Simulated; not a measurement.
Reactions of `CB(F)O[SiH3]`.

Gas-phase electronic energies from the program, PBE0-D4/def2-TZVP geometries. CBS: MP2 limit from def2 TZ/QZ plus the TZ coupled-cluster correction, frozen cores. This one scheme is used for every species. Functionals use def2-TZVPP. Triplets are unrestricted, without spin–orbit coupling. Elements past krypton have def2 core potentials. For I, Zr outer-core shells are correlated without core-valence functions, which leaves a few kJ/mol of doubt a bond. One conformer a species, not always the lowest.

```json
{"reaction": "`CB(F)O[SiH3]` + `[CH3][Zr]([OH])([I])[I]` → `C[O][Zr]([CH3])([I])[I]` + `FBO[SiH3]`", "CCSD(T)/CBS(def2) (kJ/mol)": "91"}
{"reaction": "`CB(F)O[SiH3]` + `NC(O)(O)F` → `OC(O)(F)N[SiH3]` + `CB(O)F`", "CCSD(T)/CBS(def2) (kJ/mol)": "43"}
{"reaction": "`CB(F)O[SiH3]` + CH₃OH → `COB(C)O[SiH3]` + H–F", "CCSD(T)/CBS(def2) (kJ/mol)": "11"}
{"reaction": "`CB(F)O[SiH3]` + `F[C@H]1B[C@@H]1Cl` → `FB(F)O[SiH3]` + `C[C@@H]1B[C@H]1Cl`", "CCSD(T)/CBS(def2) (kJ/mol)": "?"}
{"reaction": "`CB(F)O[SiH3]` → `CBO[SiH2]F`", "CCSD(T)/CBS(def2) (kJ/mol)": "?"}
{"reaction": "`CB(F)O[SiH3]` + H₂S → `FB(S)O[SiH3]` + CH₄", "CCSD(T)/CBS(def2) (kJ/mol)": "-54"}
{"reaction": "`CB(F)O[SiH3]` → `BC[SiH](O)F`", "CCSD(T)/CBS(def2) (kJ/mol)": "119"}
{"reaction": "`CB(F)O[SiH3]` + `CC(=O)OC(C)=O` → `CB(F)OC(C)=O` + `CC(=O)O[SiH3]`", "CCSD(T)/CBS(def2) (kJ/mol)": "?"}
{"reaction": "`CB(F)O[SiH3]` → `OBC(F)[SiH3]`", "CCSD(T)/CBS(def2) (kJ/mol)": "356"}
{"reaction": "`CB(F)O[SiH3]` → `FBO[SiH3]` + `[CH2]` (triplet)", "CCSD(T)/CBS(def2) (kJ/mol)": "487"}
```

Q: Fill in the missing values. (An estimate is asked.)

A: The calculation gave: `CB(F)O[SiH3]` + `F[C@H]1B[C@@H]1Cl` → `FB(F)O[SiH3]` + `C[C@@H]1B[C@H]1Cl`: -204.7 kJ/mol; `CB(F)O[SiH3]` → `CBO[SiH2]F`: +1.8 kJ/mol; `CB(F)O[SiH3]` + `CC(=O)OC(C)=O` → `CB(F)OC(C)=O` + `CC(=O)O[SiH3]`: -13.4 kJ/mol.

Largest T1 diagnostic: 0.015, for `CC(=O)OC(C)=O`.

Wall-clock times of runs on species here (2 to 15 atoms): PBE0-D4/def2-TZVPP single point (23 runs), 0.15 to 17 s each on 2 to 4 threads, plus one NVIDIA H100 GPU for 5 of the runs; PBE0-D4/def2-TZVP vibrational analysis (16 runs), 1.2 s to 3 min each on 2 to 4 threads, plus one NVIDIA H100 GPU for 2 of the runs. They ran on various AMD EPYC and Arm Neoverse processors (where recorded). Some hosts and some GPUs were shared, so the times are rough. The program was a development build.
